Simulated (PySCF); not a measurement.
NICS in isomers of C8H6OS.

Probes without a nucleus sit at each ring's centroid and 1 Å off its mean plane on both sides; NICS is minus the shielding there, NICSzz its component along the normal. Level: GIAO PBE0/pcSseg-1 (PySCF, non-relativistic, gas phase) on the GFN2-xTB geometries, one conformer each. Atom numbers follow the mapped SMILES.

Task: Order these rings by mean NICS(1)zz, lowest (most negative) first (ppm).
A. ring C6–C7–C8–C9–S10 in `[CH3:1][C:2](=[O:3])[C:4]#[C:5][c:6]1[cH:7][cH:8][cH:9][s:10]1`
B. ring C2–C3–C4–C5–C9–C10 in `[OH:1][c:2]1[cH:3][cH:4][c:5]2[cH:6][s:7][cH:8][c:9]2[cH:10]1`
C. ring C5–C6–C7–C8–S9 in `[cH:1]1[cH:2][o:3][c:4](-[c:5]2[cH:6][cH:7][cH:8][s:9]2)[cH:10]1`
D. ring C5–C6–C7–C8–C9–C10 in `[SH:1][c:2]1[cH:3][o:4][c:5]2[cH:6][cH:7][cH:8][cH:9][c:10]12`

Result: D (-30.3), A (-25.6), C (-22.4), B (-18.7).

```csv
SMILES,ring,NICS(0),NICS(1),NICS(1)zz,HOMA,rms pucker (Å),ring atoms with four or more neighbours
Sc1coc2ccccc12,6-membered carbocycle; formal bonds all aromatic,-10.7,-12.2,-30.3,0.97,0.00,0
CC(=O)C#Cc1cccs1,5-membered ring with S; formal bonds all aromatic,-12.5,-11.2,-25.6,0.82,0.00,0
c1coc(-c2cccs2)c1,5-membered ring with S; formal bonds all aromatic,-11.2,-10.0,-22.4,0.81,0.00,0
Oc1ccc2cscc2c1,6-membered carbocycle; formal bonds all aromatic,-6.3,-8.5,-18.7,0.69,0.00,0
```

NICS(0) gives another order. The isotropic NICS(1) gives the same order. Over the 4 rings with a HOMA value its correlation coefficient with NICS(1)zz is -0.97. HOMA uses Krygowski's 1993 parameters. NICS(1) and NICS(1)zz are means over the two faces.

Time and hardware: 4 timed runs behind this (PBE0/pcSseg-1 NMR shielding; inputs of 16 atoms) took 31 to 80 s of wall time each, on one thread of Intel Xeon Platinum 8375C or Intel Xeon at 2.7 GHz (where recorded). Some hosts were shared, so the times are rough.
